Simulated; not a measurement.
Np+, configuration [Rn] 5f4.5 6d1 7s0.5 (fractional occupations, a model configuration).

All-electron calculation, Dirac Kohn-Sham, LDA (Slater exchange, Perdew-Wang correlation), spin-unpolarised, spherical densities, finite nucleus; open shells fill j = l - 1/2 first; Fermi nuclear charge, rms radius 5.7436 fm. Program: a radial shooting solver on a logarithmic mesh with Libxc functionals.

Energy parts (Ry):
total: -57690.9782
kinetic: 70933.5588
electron-nucleus: -149149.8671
Hartree: 21472.5795
exchange-correlation: -947.2494

Orbitals (lengths in bohr, moments of r in powers of bohr):
orbital  occ.  eigenvalue (Ry)      <r>   <1/r>
1s1/2       2        -8720.712  0.01345   124.7
2s1/2       2        -1635.890  0.05565   31.62
2p1/2       2        -1580.254  0.04496   31.62
2p3/2       4        -1283.727  0.05532   23.07
3s1/2       2        -414.6070   0.1449   11.50
3p1/2       2        -388.8213   0.1360   11.42
3p3/2       4        -320.3188   0.1546   9.154
3d3/2       4        -278.7940   0.1332   9.061
3d5/2       6        -264.9615   0.1387   8.609
4s1/2       2        -106.4552   0.3148   4.933
4p1/2       2        -94.71943   0.3127   4.828
4p3/2       4        -76.74331   0.3496   4.046
4d3/2       4        -57.86740   0.3458   3.870
4d5/2       6        -54.56998   0.3568   3.710
4f5/2       6        -29.72386   0.3449   3.449
4f7/2       8        -28.85636   0.3503   3.389
5s1/2       2        -24.00771   0.6536   2.200
5p1/2       2        -19.38917   0.6787   2.090
5p3/2       4        -15.05341   0.7587   1.797
5d3/2       4         -8.25518   0.8480   1.574
5d5/2       6         -7.61213   0.8764   1.513
6s1/2       2         -3.93938    1.449  0.9214
6p1/2       2         -2.60792    1.624  0.8129
6p3/2       4         -1.91884    1.877  0.6876
7s1/2     0.5         -0.66420    3.777  0.3320
5f5/2     4.5         -0.62430    1.442  0.9464
5f7/2       0         -0.55722    1.500  0.9151
6d3/2       1         -0.54730    2.977  0.4294
6d5/2       0         -0.50760    3.136  0.4059

The highest occupied level is 6d3/2 at -7.446 eV. The configuration is held as typed, so some empty levels lie below it. The density falls to 0.001 e/bohr^3 at r = 4.56 bohr. The electron density at the nucleus is 6.725e+06 e/bohr^3.

Run time: the calculation behind this took 0.18 s of wall time on one thread (processor not recorded).
